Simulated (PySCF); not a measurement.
Isomers C4H11NO2Si2:

A. SMILES C=C([SiH2]N)C(=O)CO[SiH3]
B. SMILES C(C/C(C)=N/[SiH2]O[SiH3])=O
C. `[SiH2](O[SiH2]C)/N=C(\C)C=O`
D. `InChI=1S/C4H11NO2Si2/c6-4(7)2-1-3-5(8)9/h1-2H,3H2,8-9H3,(H,6,7)/b2-1+`

Spectrum 1. $^{13}$C{$^{1}$H} NMR (computed): δ 199.6 (CH), 179.4 (C), 25.0 (CH3), 0.1 (CH3).

Spectrum 2. $^{13}$C{$^{1}$H} NMR (computed): δ 214.4 (C), 162.7 (C), 140.9 (CH2), 73.7 (CH2).

Spectrum 3. $^{13}$C{$^{1}$H} NMR (computed): δ 170.8 (C), 158.7 (CH), 125.5 (CH), 56.7 (CH2).

Spectrum 4. $^{13}$C{$^{1}$H} NMR (computed): δ 202.3 (CH), 177.3 (C), 67.7 (CH2), 29.1 (CH3).

PySCF 2.14.0 with density-fitted response routines calculation with coordinates at the GFN2-xTB level and NMR shieldings at PBE0/pcSseg-1/GIAO; relativity neglected, no solvent, one computed conformer, averaged over atoms made equivalent by symmetry, fast rotation or ring inversion.

Referencing at the same level of theory: $^{13}$C vs TMS. Acid and N–H amide carbonyl carbons lie up to 10 ppm further downfield in solution (hydrogen bonding). Shifts are as computed. Against solution values, carbons near 30 ppm lie about +3 ppm off and those near 130 ppm about +5 ppm. Of 1309 compounds with measured shifts, 239 miss one by over three times the rms of a fit or turn the order of signals round; such compounds aren't used in these exercises.

Match each spectrum to its structure.

Results:

1–C, 2–A, 3–D, 4–B.

- Spectrum 1 (C): 4 $^{13}$C signals; δC 199.6 is an aldehyde carbonyl carbon; δC 25.0 is a methyl carbon.
- Spectrum 2 (A): 4 $^{13}$C signals; δC 214.4 is a ketone carbonyl carbon; δC 162.7 is an α carbon of a C=C–C=O unit.
- Spectrum 3 (D): 4 $^{13}$C signals; δC 170.8 is a carboxylic acid carbon; δC 158.7 is a β carbon of a C=C–C=O unit.
- Spectrum 4 (B): 4 $^{13}$C signals; δC 202.3 is an aldehyde carbonyl carbon; δC 29.1 is a methyl carbon.

Cost: 4 timed runs behind this (PBE0/pcSseg-1 NMR shielding; inputs of 20 atoms) took 83 to 93 s of wall time each, on one thread of Arm Neoverse N1. The hosts were shared, so the times are rough.
